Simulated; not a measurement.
Reactions of CH6BrNOSi, SMILES `CN[SiH](O)Br`.

Program: an electronic-structure code. Geometries: PBE0-D4/def2-TZVP. ΔE: electronic, gas phase. CCSD(T)/CBS is the MP2 limit (def2-TZVPP, def2-QZVPP) plus CCSD(T) − MP2 in def2-TZVPP, frozen cores. This one scheme is used for every species. def2 core potentials past Kr. For Br, Ge, In, Mg outer-core shells are correlated without core-valence functions, which leaves a few kJ/mol of doubt a bond. Scalar relativity is left out up to krypton. Each species was taken in one conformer, which may not be the lowest.

| reaction | HF/CBS(def2) (kcal/mol) | CCSD(T)/CBS(def2) (kcal/mol) |
| --- | --- | --- |
| `CN[SiH](O)Br` + `[OH][In]([OH])[SH]` → `CN[SiH](O)O` + `[OH][In]([SH])[Br]` | -35.3 | -28.1 |
| `CN[SiH](O)Br` + `C=[N][GeH]([F])[Cl]` → `C=N[SiH](O)Br` + `C[NH][GeH]([F])[Cl]` | 1.6 | 2.7 |
| `CN[SiH](O)Br` + `[F][In]([F])[Cl]` → `O[SiH](Cl)Br` + `C[NH][In]([F])[F]` | 20.1 | 13.8 |
| `CN[SiH](O)Br` + `CBN[SiH3]` → `CCBN[SiH3]` + `N[SiH](O)Br` | -7.7 | -7.7 |
| `CN[SiH](O)Br` + `OCO[SiH3]` → `O[SiH](Br)O[SiH3]` + `CNCO` | -21.6 | -20.3 |
| `CN[SiH](O)Br` + `[OH][MgH]` → `C[O][MgH]` + `N[SiH](O)Br` | 1.4 | 4.5 |
| `CN[SiH](O)Br` + `[F][Al]([SH])[SH]` → `CN[SiH](F)Br` + `[OH][Al]([SH])[SH]` | 1.1 | 1.5 |
| `CN[SiH](O)Br` + CH₃OH → `CO[SiH](O)Br` + CH₃NH₂ | -13.3 | -11.0 |
| `CN[SiH](O)Br` + `N=C[O][AlH2]` → `O[SiH](Br)[O][AlH2]` + `CNC=N` | -26.6 | -24.7 |

Largest T1 diagnostic: 0.016, for `[OH][In]([OH])[SH]`.

Wall times of runs on species here (4 to 15 atoms): PBE0-D4/def2-TZVPP single point (27 runs), 0.4 to 6.5 s each on 2 to 4 threads; PBE0-D4/def2-TZVP vibrational analysis (19 runs), 4.2 s to 3 min each on 2 to 4 threads, plus one NVIDIA H100 GPU for one of the runs. They ran on various AMD EPYC, Arm Neoverse and Intel Xeon processors (where recorded). Some hosts and some GPUs were shared with other jobs. The program was a development build.
